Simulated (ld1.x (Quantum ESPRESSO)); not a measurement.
## Plane-wave convergence, ultrasoft potential for Cr

* Element: Cr (Z = 24)
* Generator: ld1.x (Quantum ESPRESSO) 7.5
* Type: ultrasoft
* Functional: PBE
* Relativity: scalar-relativistic
* Frozen core: [Ne] 3s2
* Valence charge: 12
* Reference configuration: 3p6 3d5 4s1 4p0
* Partial waves: 4s (bound): rcut 2.10, rcutus 2.65 bohr; 4s channel at 2.7 Ry: rcut 2.10, rcutus 2.65 bohr; 3p (bound): rcut 1.45, rcutus 1.68 bohr; 4p (bound, empty): rcut 1.45, rcutus 1.68 bohr; 3d (bound): rcut 1.30, rcutus 1.40 bohr; 3d channel at 0.2 Ry: rcut 1.30, rcutus 1.40 bohr
* Local potential: all-electron potential smoothed inside 1.75 bohr (lloc = -1)
* Core correction: none
* Augmentation charge: PSQ, inside the norm-conserving radii

The pseudo-atom Hamiltonian at the reference potential is diagonalised in spherical Bessel functions j_l(qr) that vanish at 20 bohr, with q² up to the cutoff. All-electron valence levels (Ry): 4s -0.2945, 3p -3.3400, 4p -0.0727, 3d -0.2141.

Task: How do the lowest levels (Ry) of each channel move with the cutoff, and are there ghosts?

Result:

```tsv
cutoff (Ry)	s #1	p #1	p #2	d #1	f #1	f #2	Σ f·Δε (mRy)
8	-0.2945	-2.8085	-0.0403	0.0491	0.1056	0.2273	4505.2
12	-0.2945	-3.1735	-0.0495	0.0484	0.1056	0.2273	2311.5
18	-0.2945	-3.3109	-0.0554	0.0460	0.1056	0.2273	1475.0
21	-0.2945	-3.3272	-0.0571	0.0422	0.1056	0.2273	1358.3
30	-0.2945	-3.3393	-0.0634	-0.0708	0.1056	0.2273	720.7
40	-0.2945	-3.3395	-0.0706	-0.1986	0.1056	0.2273	80.3
50	-0.2945	-3.3399	-0.0724	-0.2130	0.1056	0.2273	5.9
60	-0.2945	-3.3399	-0.0724	-0.2135	0.1056	0.2273	3.6
70	-0.2945	-3.3400	-0.0725	-0.2137	0.1056	0.2273	2.6
90	-0.2945	-3.3400	-0.0726	-0.2140	0.1056	0.2273	0.5
110	-0.2945	-3.3400	-0.0726	-0.2141	0.1056	0.2273	0.4
400	-0.2945	-3.3400	-0.0726	-0.2141	0.1056	0.2273	0.0
```

Result: no extra level below or beside the all-electron valence levels (s, p, d, f tested); 10 mRy is reached at 50 Ry and 1 mRy at 90 Ry.

Timing: the calculation behind this took 2.2 s on one thread (processor not recorded).
